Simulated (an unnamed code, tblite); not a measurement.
Isomers of Sn2Ge5⁺ (doublet), found by a short tight-binding search and relaxed with PBE-D4/def2-SVP in the unnamed code.

In the def2 sets Sn takes a core potential; there is no spin–orbit coupling. The xTB rows come from tblite.

Other spin states weren't relaxed.

A:

```tsv
atom	x (Å)	y (Å)	z (Å)
Ge1	0.4667	1.4233	0.9088
Ge2	0.1654	-0.4902	-1.1195
Ge3	-1.8293	1.0888	-0.8533
Ge4	0.5218	2.1724	-1.5236
Ge5	1.8733	-0.6796	0.8433
Sn6	-1.4038	-0.5692	1.3916
Sn7	0.2059	-2.9456	0.3527
```

B:

```xyz
7

Ge   -0.722   -0.187    1.733
Ge   -1.128   -2.390    0.691
Ge    0.949    1.614    1.990
Ge   -1.191   -0.810   -1.216
Ge    0.185    1.842   -0.356
Sn    1.530   -0.783   -0.035
Sn    0.377    0.715   -2.807
```

Problem. Estimate which lies lowest at each level, and how far above it the others are (kcal/mol).

Solution. 
| level | A | B |
| --- | --- | --- |
| GFN1-xTB | 11.4 | 0.0 |
| GFN2-xTB | 0.0 | 1.3 |
| PBE-D4/def2-SVP | 0.0 | 3.6 |
| r2SCAN-D4/def2-SVP | 0.0 | 4.8 |
| PBE0-D4/def2-SVP | 0.0 | 3.9 |
Point groups (tolerance 0.1 Å): A not assigned, B Cs. Lower isomers may exist.

The unnamed code was a development build.
